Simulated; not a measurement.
Results of a calculation; reference values are marked as such.
Spin polarisation of the 5f7 shell in Cm+. Start: [Rn] 5f(up 3.5, down 3.5) 7s2; electrons of 5f are moved from spin down to spin up, other shells keep equal spins. Level of theory: scalar-relativistic Kohn-Sham, PBEsol, spin-polarised, spherical densities, finite nucleus; Fermi nuclear charge, rms radius of each element as measured or else 0.836 A^(1/3) + 0.57 fm (a radial shooting solver on a logarithmic mesh with Libxc functionals).

| moment (Bohr magnetons) | E - E(0) (eV) | e(5f up) (eV) | e(5f down) (eV) | 7s down minus up (eV) | 6p down minus up (eV) |
|---|---|---|---|---|---|
| 0 | 0.000 | -14.637 | -14.637 | 0.000 | 0.000 |
| 1 | -0.141 | -14.910 | -14.344 | 0.066 | 0.392 |
| 2 | -0.566 | -15.163 | -14.031 | 0.133 | 0.786 |
| 3 | -1.274 | -15.396 | -13.697 | 0.200 | 1.181 |
| 4 | -2.265 | -15.608 | -13.341 | 0.268 | 1.578 |
| 5 | -3.542 | -15.800 | -12.962 | 0.337 | 1.980 |
| 6 | -5.104 | -15.970 | -12.560 | 0.407 | 2.385 |
| 7 | -6.953 | -16.116 | -12.133 | 0.480 | 2.797 |

At moment 7 the spin-polarisation energy is -6.953 eV and the 5f exchange splitting 3.984 eV, that is 0.569 eV per Bohr magneton; E = -I m^2/4 would give I = 0.568 eV.

Run times: 8 timed runs behind this took 0.27 to 0.3 s of wall time each (median 0.28 s), on one thread (processor not recorded).
